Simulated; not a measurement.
The numbers below are computed, except where a source is named.
Polarisability of the francium ion Fr7+, [Hg], at imaginary frequency. Code: a radial shooting solver on a logarithmic mesh with Libxc functionals. Model: scalar-relativistic Kohn-Sham, LDA (Slater exchange, VWN5 correlation), spin-polarised, spherical densities, finite nucleus; Fermi nuclear charge, rms radius 5.6951 fm. Response by self-consistent Sternheimer equations with the Hartree and adiabatic LDA kernel, the relativistic mass of each level held fixed and spin-orbit coupling left out.

w (hartree)  alpha1(iw) (bohr^3)  alpha2(iw) (bohr^5)
0.00266                    3.741                5.534
0.0143                     3.740                5.533
0.0360                     3.737                5.531
0.0697                     3.726                5.526
0.118                      3.698                5.512
0.186                      3.638                5.480
0.280                      3.519                5.414
0.413                      3.303                5.281
0.605                      2.955                5.025
0.892                      2.474                4.554
1.35                       1.918                3.775
2.12                       1.352                2.707
3.59                      0.8043                1.582
6.94                      0.3441               0.6694
17.5                     0.08837               0.1464

Static values: alpha1 = 3.741 bohr^3 (0.5543 angstrom^3; uncoupled 6.672), alpha2 = 5.534 bohr^5, alpha3 = 20.66 bohr^7. C6 = 15.77, C8 = 138.4, triple-dipole C9 = 39.37 atomic units. One-pole (London) frequency 4 C6 / (3 alpha1^2) = 1.503 hartree, against 3.790 for minus the highest occupied eigenvalue.

Cost: the calculation behind this took 1.9 s (wall time) on one thread (processor not recorded).
